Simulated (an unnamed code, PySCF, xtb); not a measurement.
Energy difference R1 → P1, each structure at its B3LYP-D3(BJ)/def2-TZVP stationary point, reached from a drawn start; harmonic modes at that level show minima.
P1, ClH9O4 (SMILES O.O.O.[Cl-].[OH3+]) (charge 0, multiplicity 1):
```xyz
14

O      0.0068     0.0147    -1.4486
H      0.9592     0.0420    -1.0411
H     -0.4685     0.8289    -1.0314
H     -0.4260    -0.7995    -0.9944
O      2.1437     0.1415    -0.0988
H      1.6691     0.1558     0.7763
H      2.7913    -0.5700    -0.0544
O     -0.9708     1.9006    -0.0658
H     -1.8878     2.1838     0.0042
H     -0.7169     1.4865     0.8041
O     -0.8342    -1.8706     0.0308
H     -1.7240    -2.2253     0.1224
H     -0.6163    -1.3847     0.8750
Cl     0.0743     0.0964     2.1215
```
R1, ClH9O4 (SMILES Cl.O.O.O.O) (charge 0, multiplicity 1):
```xyz
14

O      1.0225     1.2309    -0.4640
H      0.0307     1.3377    -0.4257
H      1.3694     1.8900    -1.0732
O     -1.6167     1.2120    -0.3304
H     -1.7808     0.2358    -0.3144
H     -2.0437     1.5703     0.4541
O     -1.6989    -1.4726    -0.2002
H     -0.7311    -1.6584    -0.1687
H     -2.0665    -2.0406    -0.8838
O      1.0249    -1.5935    -0.1979
H      1.1910    -0.6799    -0.4932
H      1.4419    -1.6414     0.6715
H      1.7031     1.0245     1.1348
Cl     2.1543     0.5854     2.2914
```

```tsv
level	reaction energy (kJ/mol)	minus MP2/CBS(aug-cc-pV(T+d)Z, aug-cc-pV(Q+d)Z) + ΔCCSD(T)/aug-cc-pV(D+d)Z
GFN1-xTB	0.3	4.9
GFN2-xTB	2.4	7.0
HF/aug-cc-pV(D+d)Z	22.4	27.0
HF/aug-cc-pV(T+d)Z	20.9	25.5
HF/aug-cc-pV(Q+d)Z	22.3	26.9
SVWN5/def2-TZVPPD	-60.6	-56.0
PBE/def2-TZVPPD	-20.4	-15.7
PBE-D3(BJ)/def2-TZVPPD	-24.5	-19.8
PBE-D4/def2-TZVPPD	-23.5	-18.8
BLYP/def2-TZVPPD	-5.9	-1.3
BLYP-D3(BJ)/def2-TZVPPD	-14.9	-10.2
BLYP-D4/def2-TZVPPD	-13.1	-8.4
revPBE/def2-TZVPPD	-5.7	-1.0
revPBE-D4/def2-TZVPPD	-15.5	-10.8
r2SCAN/def2-TZVPPD	-23.0	-18.4
r2SCAN-D3(BJ)/def2-TZVPPD	-23.9	-19.3
B97M-V/def2-TZVPPD	-5.1	-0.4
B3LYP/def2-TZVPPD	-6.8	-2.2
B3LYP-D3(BJ)/def2-TZVPPD	-14.0	-9.4
B3LYP-D4/def2-TZVPPD	-12.0	-7.3
PBE0-D4/def2-TZVPPD	-20.0	-15.4
BHLYP/def2-TZVPPD	-3.2	1.4
BHLYP-D3(BJ)/def2-TZVPPD	-8.7	-4.0
BHLYP-D4/def2-TZVPPD	-6.9	-2.3
M06-2X/def2-TZVPPD	-21.9	-17.3
CAM-B3LYP/def2-TZVPPD	-10.7	-6.1
CAM-B3LYP-D3(BJ)/def2-TZVPPD	-13.7	-9.1
CAM-B3LYP-D4/def2-TZVPPD	-13.3	-8.7
wB97X-V/def2-TZVPPD	-8.8	-4.1
wB97M-V/def2-TZVPPD	-10.4	-5.7
B2PLYP-D3(BJ)/def2-TZVPPD	-8.9	-4.3
MP2/aug-cc-pV(D+d)Z	-4.7	0.0
MP2/aug-cc-pV(T+d)Z	-10.0	-5.3
MP2/aug-cc-pV(Q+d)Z	-11.2	-6.6
MP2/CBS(aug-cc-pV(T+d)Z, aug-cc-pV(Q+d)Z)	-13.1	-8.5
SCS-MP2/aug-cc-pV(D+d)Z	5.2	9.9
SCS-MP2/aug-cc-pV(T+d)Z	0.8	5.4
SCS-MP2/aug-cc-pV(Q+d)Z	-0.8	3.9
CCSD(T)/aug-cc-pV(D+d)Z	3.8	8.5
MP2/CBS(aug-cc-pV(T+d)Z, aug-cc-pV(Q+d)Z) + ΔCCSD(T)/aug-cc-pV(D+d)Z	-4.6	0.0
```

 The comparison column counts from a level with limits of its own.

P less R. No zero-point or thermal terms. One arrangement of each flexible species, with no search for the lowest. No counterpoise correction.

Frozen-core correlation throughout. CBS(a, b) extrapolates the correlation energy as X⁻³ and adds the Hartree–Fock energy of set b.

The values were computed with the unnamed code (Gaussian orbitals); PySCF for M06-2X and the D3/D4 terms; xtb for the GFN methods. All values are computed, each at the level named.

The unnamed code is a quantum-chemistry and plane-wave program.
